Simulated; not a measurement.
Ra2+, 86 electrons, occupied as [Rn].

Calculated with a radial shooting solver on a logarithmic mesh with Libxc functionals: scalar-relativistic Kohn-Sham, PBEsol, spin-polarised, spherical densities, finite nucleus; Fermi nuclear charge, rms radius 5.7211 fm.

Energy parts (Ry):
total: -49912.1734
kinetic: 57633.8695
electron-nucleus: -125409.3226
Hartree: 18722.4252
exchange-correlation: -859.1455

Orbitals (lengths in bohr, moments of r in powers of bohr; r(max) is where P^2 peaks):
orbital,occ.,eigenvalue (Ry),<r>,<1/r>,r(max)
1s,2,-7651.091,0.01457,113.4,0.008788
2s,2,-1407.054,0.06122,26.71,0.05168
2p,6,-1186.555,0.05640,22.83,0.04364
3s,2,-349.7233,0.1579,9.878,0.1459
3p,6,-287.7442,0.1611,8.772,0.1476
3d,10,-230.0641,0.1463,8.180,0.1204
4s,2,-86.45744,0.3440,4.293,0.3260
4p,6,-66.16543,0.3688,3.815,0.3464
4d,10,-44.43890,0.3843,3.443,0.3503
4f,14,-20.95049,0.3877,3.087,0.3078
5s,2,-18.71199,0.7316,1.892,0.6886
5p,6,-12.64269,0.8254,1.635,0.7651
5d,10,-5.99764,0.9956,1.323,0.8812
6s,2,-3.47470,1.669,0.7815,1.516
6p,6,-2.10975,2.057,0.6218,1.827

The highest occupied level is 6p at -28.705 eV. For comparison, the ionisation energy in NIST's Atomic Spectra Database is 31 eV (theoretical). In exact Kohn-Sham theory the highest level is minus the ionisation energy, but local and semilocal functionals leave it too shallow, through self-interaction and a potential that decays too fast; potentials with the right tail come closer. Summed over all electrons, <r^2> = 57.71 bohr^2, which gives a Langevin (diamagnetic) susceptibility term of -45.7 x 10^-6 cm^3/mol. The electron density at the nucleus is 4.841e+06 e/bohr^3 (large components only). The density falls to 0.001 e/bohr^3 at r = 3.91 bohr.

Beside tabulated values, note that scalar-relativistic runs lack spin-orbit coupling.

The calculation behind this took 0.29 s of wall time on one thread (processor not recorded).
